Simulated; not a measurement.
Neutral bohrium, configuration [Hg] 5f14 6p4 6d5 7s2 6f2 (not the ground configuration). Calculated with a radial shooting solver on a logarithmic mesh with Libxc functionals: scalar-relativistic Kohn-Sham, PBEsol, spin-unpolarised, spherical densities, finite nucleus; Fermi nuclear charge, rms radius 5.97 fm (estimated from 0.836 A^(1/3) + 0.57 fm).

Local quantities along the radius. ELF = 1/(1 + alpha^2) is the electron localisation function; alpha = (tau - tau_W)/tau_unif compares the Pauli kinetic energy density with that of the uniform gas; s = |grad rho|/(2 (3 pi^2)^(1/3) rho^(4/3)) is the reduced gradient; r v_xc is r times the local exchange-correlation potential (hartree bohr). tau is taken from the large components.

| r (bohr) | ELF | alpha | s | r v_xc |
|---|---|---|---|---|
| 0.0008021 | 1.000 | 0.01593 | 1.056 | -0.1649 |
| 0.001141 | 1.000 | 0.02059 | 0.9085 | -0.1977 |
| 0.001622 | 0.999 | 0.02824 | 0.8056 | -0.2394 |
| 0.002325 | 0.998 | 0.04237 | 0.7418 | -0.2907 |
| 0.003305 | 0.995 | 0.07011 | 0.7173 | -0.3468 |
| 0.0047 | 0.983 | 0.1331 | 0.7286 | -0.4035 |
| 0.006736 | 0.917 | 0.3016 | 0.7670 | -0.4534 |
| 0.009579 | 0.650 | 0.7345 | 0.7728 | -0.4873 |
| 0.01373 | 0.348 | 1.369 | 0.5866 | -0.5205 |
| 0.01952 | 0.450 | 1.105 | 0.3184 | -0.6230 |
| 0.02776 | 0.720 | 0.6231 | 0.3145 | -0.7827 |
| 0.03979 | 0.679 | 0.6873 | 0.4527 | -0.8795 |
| 0.05657 | 0.360 | 1.332 | 0.3879 | -0.8981 |
| 0.08109 | 0.571 | 0.8661 | 0.1979 | -1.100 |
| 0.1153 | 0.648 | 0.7371 | 0.3815 | -1.238 |
| 0.1639 | 0.334 | 1.412 | 0.2733 | -1.206 |
| 0.235 | 0.688 | 0.6733 | 0.2423 | -1.492 |
| 0.3341 | 0.456 | 1.091 | 0.5288 | -1.372 |
| 0.4751 | 0.461 | 1.080 | 0.2107 | -1.371 |
| 0.681 | 0.614 | 0.7934 | 0.3915 | -1.492 |
| 0.9683 | 0.437 | 1.134 | 0.5358 | -1.328 |
| 1.388 | 0.394 | 1.239 | 0.6433 | -1.166 |
| 1.973 | 0.364 | 1.321 | 0.7658 | -1.027 |
| 2.806 | 0.378 | 1.284 | 1.285 | -0.8500 |
| 4.022 | 0.023 | 6.524 | 2.590 | -0.5272 |
| 5.719 | 0.004 | 15.59 | 0.4083 | -0.5432 |
| 8.132 | 0.015 | 8.137 | 0.4459 | -0.6731 |
| 11.66 | 0.020 | 7.060 | 1.087 | -0.7659 |
| 16.57 | 0.006 | 13.20 | 3.179 | -0.5210 |
| 23.75 | 0.000 | 66.56 | 10.80 | -0.2866 |

On this mesh the ELF has minima near r = 0.014, 0.057, 0.16, 0.40 bohr, which separate the shells, and maxima near 0.033 (0.75), 0.097 (0.69), 0.23 (0.69), 0.57 (0.64), 2.4 (0.40).

Cost: the calculation behind this took 0.29 s (wall time) on one thread of Arm Neoverse N1. The host was shared, so the time is rough.
